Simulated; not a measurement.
All-electron atom: Np38+ in [Kr] 4d10 4f9. Method: Dirac Kohn-Sham, PBE, spin-unpolarised, spherical densities, point nucleus; open shells are shared between the two j in proportion to 2j + 1; computed with a radial shooting solver on a logarithmic mesh with Libxc functionals.

Spin-orbit splittings of the eigenvalues, e(l+1/2) - e(l-1/2), with zeta = 2 splitting/(2l+1) and mean radii in bohr:

shell,occ.,splitting (eV),zeta (eV),<r> j=l-1/2,<r> j=l+1/2
2p,6,4045,2697,0.04492,0.05529
3p,6,941.3,627.5,0.1355,0.1539
3d,10,190.2,76.06,0.1325,0.1379
4p,6,266.4,177.6,0.3030,0.3352
4d,10,51.10,20.44,0.3269,0.3359
4f,9,14.60,4.171,0.3126,0.3166

Run time: the calculation behind this needed 0.15 s (wall time) on one thread (processor not recorded).
